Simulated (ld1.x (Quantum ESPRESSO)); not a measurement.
## Logarithmic derivatives: Po (Z = 84), TM

| Quantity | Value |
| --- | --- |
| Element | polonium |
| Generator | ld1.x (Quantum ESPRESSO) 7.5 |
| Type | norm-conserving Troullier–Martins (Kleinman–Bylander form) |
| Functional | Wu–Cohen |
| Relativity | fully relativistic |
| Frozen core | [Xe] 4f14 5d10 |
| Valence charge | 6 |
| Reference configuration | 6s2 6p1 (charge +3) |
| Partial waves | 6p (bound): rc 2.25 bohr; 6d channel at -0.1 Ry: rc 2.15 bohr; 6s (bound): rc 1.55 bohr |
| Local potential | the s channel |
| Core correction | Bessel-smoothed model core inside 1.62 bohr |

Open shells are filled in proportion to 2j + 1 (rel_dist='average').

The phase is arctan(r·u′/u) with u = r·R(r), unwrapped; energies in Ry, scanned from -5 to 5 Ry. A pole is an energy at which the radial function vanishes at the test radius. The pseudo phase is shifted by a multiple of π to meet the all-electron one at the reference energy, and phase errors are pseudo minus all-electron; the curves can meet again beyond the range given. Levels narrower than the energy grid can be missing from the lists of poles.

Question: For each channel, where are the poles, and over which energies does the pseudopotential scatter like the atom?

Answer:

```
channel  radius (bohr)  reference energy (Ry)  poles, all-electron  poles, pseudo  unbroken range about the reference energy with phases within 0.05 rad  phase error 1 Ry above the reference energy (rad)
      s           2.46                  -3.21                -1.98    -2.02, 3.12                                                             below -0.2                                             -0.004
   p1/2           2.46                  -2.41                -0.61          -0.64                                                              below 2.2                                             -0.002
   p3/2           2.46                  -2.14                 0.26           0.12                                                              below 1.9                                             -0.005
   d3/2           2.46                  -0.10          -4.61, 2.99           2.37                                                            -3.4 to 2.6                                             -0.017
   d5/2           2.46                  -0.10          -4.33, 3.23           2.41                                                            -2.6 to 2.1                                             -0.025
```

Phases in the p3/2 channel:

| E (Ry) | all-electron | pseudo |
| --- | --- | --- |
| -5.00 | 1.282 | 1.279 |
| -4.48 | 1.237 | 1.233 |
| -3.96 | 1.165 | 1.161 |
| -3.44 | 1.035 | 1.030 |
| -2.92 | 0.737 | 0.731 |
| -2.40 | -0.077 | -0.079 |
| -1.88 | -0.955 | -0.956 |
| -1.36 | -1.287 | -1.291 |
| -0.84 | -1.430 | -1.437 |
| -0.32 | -1.511 | -1.521 |
| 0.20 | -1.565 | -1.579 |
| 0.72 | -1.608 | -1.628 |
| 1.24 | -1.645 | -1.674 |
| 1.76 | -1.682 | -1.727 |
| 2.28 | -1.722 | -1.798 |
| 2.80 | -1.771 | -1.917 |
| 3.32 | -1.839 | -2.191 |
| 3.84 | -1.949 | -3.095 |
| 4.36 | -2.166 | -4.094 |
| 4.88 | -2.719 | -4.400 |

Cost: the run behind this took 2.1 s of wall time on one thread (processor not recorded).
